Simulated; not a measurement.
Values are calculated unless marked as measured or tabulated.
All-electron atom: Nd2+ in [Xe] 4f(5/2: 3, 7/2: 0) 6s1 (not the ground configuration).

Level of theory: Dirac Kohn-Sham, relativistic LDA (MacDonald-Vosko exchange, VWN5 correlation), spin-unpolarised, spherical densities, finite nucleus; Fermi nuclear charge, rms radius 4.9123 fm (a radial shooting solver on a logarithmic mesh with Libxc functionals).

Energy parts (eV):
| part | energy |
|---|---|
| total | -261402.62 |
| kinetic | 280982.38 |
| electron-nucleus | -637239.40 |
| Hartree | 100289.40 |
| exchange-correlation | -5435.00 |

Orbitals (lengths in bohr, moments of r in powers of bohr; <r^-3> diverges for s and p1/2; r(max) is where P^2 peaks):
| orbital | occ. | eigenvalue (eV) | <r^-3> | <1/r> | r(max) |
|---|---|---|---|---|---|
| 1s1/2 | 2 | -43107.94 | - | 65.77 | 0.01516 |
| 2s1/2 | 2 | -6998.024 | - | 15.58 | 0.08597 |
| 2p1/2 | 2 | -6630.135 | - | 15.57 | 0.06525 |
| 2p3/2 | 4 | -6115.664 | 7892 | 14.00 | 0.07068 |
| 3s1/2 | 2 | -1536.890 | - | 5.644 | 0.2448 |
| 3p1/2 | 2 | -1378.204 | - | 5.563 | 0.2314 |
| 3p3/2 | 4 | -1275.478 | 1621 | 5.169 | 0.2431 |
| 3d3/2 | 4 | -996.6318 | 269.0 | 5.044 | 0.1942 |
| 3d5/2 | 6 | -974.3123 | 243.0 | 4.945 | 0.1975 |
| 4s1/2 | 2 | -323.2420 | - | 2.355 | 0.5663 |
| 4p1/2 | 2 | -263.1020 | - | 2.252 | 0.5731 |
| 4p3/2 | 4 | -240.5473 | 356.7 | 2.119 | 0.5983 |
| 4d3/2 | 4 | -141.0535 | 49.56 | 1.904 | 0.6131 |
| 4d5/2 | 6 | -137.0303 | 44.26 | 1.871 | 0.6214 |
| 5s1/2 | 2 | -59.3197 | - | 0.9261 | 1.305 |
| 5p1/2 | 2 | -42.5274 | - | 0.8231 | 1.419 |
| 5p3/2 | 4 | -39.1590 | 52.86 | 0.7770 | 1.488 |
| 4f5/2 | 3 | -23.2596 | 5.628 | 1.344 | 0.6475 |
| 4f7/2 | 0 | -22.7969 | 5.463 | 1.331 | 0.6523 |
| 6s1/2 | 1 | -15.6227 | - | 0.3667 | 3.187 |

The highest occupied level is 6s1/2 at -15.623 eV. The configuration is held as typed, so some empty levels lie below it. The density falls to 0.001 e/bohr^3 at r = 4.36 bohr. The electron density at the nucleus is 4.479e+05 e/bohr^3. Summed over all electrons, <r^2> = 51.35 bohr^2, which gives a Langevin (diamagnetic) susceptibility term of -40.7 x 10^-6 cm^3/mol.

The calculation behind this took 0.15 s of wall time on one thread (processor not recorded).
